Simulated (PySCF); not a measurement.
Computed XPS line lists of a few unrelated compounds.

The calculation used delta-SCF UKS SCAN, pcX-2 on the ionised atom, pcseg-1 elsewhere, spin-free X2C (PySCF 2.14.0). Geometries: GFN2-xTB; isolated species, one conformer each.

Line lists (1s up to Mg, 2p3/2 beyond; areas count atoms within a level, one atom standing for each set equivalent by bonding):
1. C 1s: 290.33 (area 1), 292.00 (area 1), 293.35 (area 1) eV; F 1s: 693.22 eV; Si 2p3/2: 107.35 eV; Cl 2p3/2: 205.72 eV
2. C 1s: 290.86 (area 1), 290.96 (area 1), 292.12 (area 1) eV; N 1s: 404.42 eV; F 1s: 692.36 eV; Si 2p3/2: 108.13 eV
3. C 1s: 289.91 (area 1), 292.23 (area 1) eV; O 1s: 538.67 (area 1), 538.88 (area 1) eV; Si 2p3/2: 107.85 eV

Structures:
A. `N(=C/C([SiH2]F)=C)/[H]`
B. `C=CO[SiH2]O`
C. `FC1=C[SiH2][C@@H]1Cl`

**Question.** Match each list to its structure.

**Answer.** 
- 1 = C: no other candidate has this set of levels. C 1s: 290.33 alkene CH carbon, 292.00 sp3 C–Cl carbon, 293.35 vinylic C–F carbon; F 1s: 693.22 vinyl fluorine; Si 2p3/2: 107.35 SiH2 silicon; Cl 2p3/2: 205.72 alkyl chlorine.
- 2 = A: no other candidate has this set of levels. C 1s: 290.86 fully substituted alkene carbon, 290.96 terminal =CH2 carbon, 292.12 imine carbon; N 1s: 404.42 imine nitrogen; F 1s: 692.36 silicon-bound fluorine; Si 2p3/2: 108.13 fluorine-bound silicon.
- 3 = B: no other candidate has this set of levels. C 1s: 289.91 terminal =CH2 carbon, 292.23 vinylic carbon bearing oxygen; O 1s: 538.67 silyl ether oxygen, 538.88 silanol oxygen; Si 2p3/2: 107.85 oxygen-bound silicon.

2p3/2 and 2p1/2 are the ΔSCF energy of one spin-free 2p hole plus the eigenvalues of a spin–orbit and ligand-field matrix of the shell. 1 of these hole states is spin-contaminated (⟨S²⟩ 0.87, against 0.75; counted from 0.85) and less certain.

Run times: 3 timed runs behind this (inputs of 10 to 12 atoms) needed 31 s to 1.9 min of wall time each, on one thread of Arm Neoverse N1 or Arm Neoverse V2 (where recorded). Some hosts were shared with other jobs, which can slow a run.
